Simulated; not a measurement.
Species: Rg. Configuration: [Rn] 5f14 6d9 7s2 (a chosen configuration; the ground configuration is not known).

Method: scalar-relativistic Kohn-Sham, exchange-only PBE, spin-polarised, spherical densities, point nucleus; open shells are filled with parallel spins first (spin-orbit coupling, left out, can overturn this in heavy ions); computed with a radial shooting solver on a logarithmic mesh with Libxc functionals.

Energy parts (eV):
part                   energy
total             -1249460.95
kinetic            1671079.10
electron-nucleus  -3347877.93
Hartree             445447.77
exchange            -18109.89

Orbitals (lengths in bohr, moments of r in powers of bohr; <r^-3> diverges for s and p1/2):
orbital  occ.  eigenvalue (eV)  <r^-3>   <1/r>      <r^4>
1s up       1        -188953.3       -   187.6  6.430e-08
1s down     1        -188953.3       -   187.6  6.430e-08
2s up       1        -38302.73       -   44.08  7.885e-06
2s down     1        -38302.70       -   44.08  7.885e-06
2p up       3        -28725.89  111500   30.99  9.647e-06
2p down     3        -28725.86  111500   30.99  9.647e-06
3s up       1        -10225.68       -   15.64  0.0002819
3s down     1        -10225.66       -   15.64  0.0002819
3p up       3        -7673.533   29240   12.12  0.0004214
3p down     3        -7673.519   29240   12.12  0.0004214
3d up       5        -6141.853    2591   10.92  0.0003395
3d down     5        -6141.829    2591   10.92  0.0003395
4s up       1        -2898.777       -   6.814   0.005286
4s down     1        -2898.748       -   6.814   0.005286
4p up       3        -2075.298    8453   5.501   0.008664
4p down     3        -2075.273    8453   5.501   0.008663
4d up       5        -1492.420   705.2   4.923    0.01055
4d down     5        -1492.390   705.2   4.923    0.01055
4f up       7        -946.9840   165.4   4.565   0.009666
4f down     7        -946.9549   165.4   4.565   0.009665
5s up       1        -739.9515       -   3.214    0.07722
5s down     1        -739.8822       -   3.214    0.07722
5p up       3        -467.6188    2394   2.612     0.1430
5p down     3        -467.5584    2394   2.612     0.1430
5d up       5        -256.6239   175.5   2.227     0.2483
5d down     5        -256.5642   175.5   2.227     0.2481
5f up       7         -63.5405   29.23   1.778     0.6575
5f down     7         -63.4202   29.28   1.779     0.6529
6s up       1        -128.0974       -   1.446      1.398
6s down     1        -127.8326       -   1.448      1.391
6p up       3         -56.7023   459.9   1.097      3.778
6p down     3         -56.1912   462.5   1.100      3.758
6d up       5          -6.6097   17.32  0.7133      30.47
6d down     4          -5.9941   17.19  0.7096      32.76
7s up       1          -8.3692       -  0.5032      88.42
7s down     1          -7.9205       -  0.4969      94.40

The highest occupied level is 6d down at -5.994 eV. Summed over all electrons, <r^2> = 80.61 bohr^2, which gives a Langevin (diamagnetic) susceptibility term of -63.8 x 10^-6 cm^3/mol. The density falls to 0.001 e/bohr^3 at r = 4.43 bohr. Spin moment in Bohr magnetons: 1.

The run behind this took 0.47 s on one thread (processor not recorded).
